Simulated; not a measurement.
Isoelectronic series with 66 electrons, all held in the configuration [Xe] 4f10 6s2, which need not be the ground one along the series. Method: scalar-relativistic Kohn-Sham, LDA (Slater exchange, Perdew-Wang correlation), spin-unpolarised, spherical densities, point nucleus; computed with a radial shooting solver on a logarithmic mesh with Libxc functionals. Total energies (hartree) and mean radii <r> (bohr):

ion,E (hartree),4f,6s,5p
Dy,-12149.3553,0.8813,4.057,1.549
W8+,-16108.5884,0.5396,1.919,1.080
Pb16+,-20758.5676,0.4183,1.377,0.8388
Th24+,-26157.6374,0.3462,1.086,0.6896
Sg40+,-39586.6646,0.2602,0.7593,0.5093
Fl48+,-47953.7533,0.2320,0.6531,0.4495

Estimate the row of Cf32+.

Answer. E (hartree) -32391.0288; 4f 0.2967; 6s 0.8964; 5p 0.5861.

Timing: 7 timed runs behind this took 0.15 to 0.19 s of wall time each (median 0.15 s), on one thread (processor not recorded).
